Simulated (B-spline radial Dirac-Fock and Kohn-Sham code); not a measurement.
## Magnetic form factor of the 5d shell of Pa¹⁵⁺

System: protactinium as Pa¹⁵⁺ in the configuration [Xe] 4f14 5d8.

These are calculated numbers from a radial finite-basis atomic code; the model is Dirac-Fock orbitals of the configuration average with a finite nucleus. ⟨j_K⟩ is the integral of the 5d radial density with the spherical Bessel function j_K(4πsr), s = sin θ/λ.

| s (Å⁻¹) | ⟨j0⟩ | ⟨j2⟩ | ⟨j4⟩ |
| --- | --- | --- | --- |
| 0 | 1.0000 | 0.0000 | 0.0000 |
| 0.03 | 0.9947 | 0.0021 | 0.0000 |
| 0.04 | 0.9905 | 0.0038 | 0.0000 |
| 0.05 | 0.9852 | 0.0059 | 0.0000 |
| 0.07 | 0.9712 | 0.0115 | 0.0000 |
| 0.09 | 0.9527 | 0.0187 | 0.0001 |
| 0.12 | 0.9173 | 0.0326 | 0.0004 |
| 0.15 | 0.8734 | 0.0494 | 0.0009 |
| 0.2 | 0.7846 | 0.0824 | 0.0027 |
| 0.26 | 0.6599 | 0.1260 | 0.0072 |
| 0.33 | 0.5038 | 0.1748 | 0.0165 |
| 0.43 | 0.2929 | 0.2257 | 0.0379 |
| 0.56 | 0.0890 | 0.2409 | 0.0753 |
| 0.73 | -0.0285 | 0.1841 | 0.1188 |
| 0.95 | -0.0180 | 0.0714 | 0.1297 |
| 1.23 | 0.0383 | -0.0053 | 0.0792 |
| 1.6 | 0.0374 | 0.0015 | 0.0119 |

Radial moments of the shell: ⟨r²⟩ = 0.8081, ⟨r⁴⟩ = 0.9333, ⟨r⁶⟩ = 1.433 in powers of bohr.
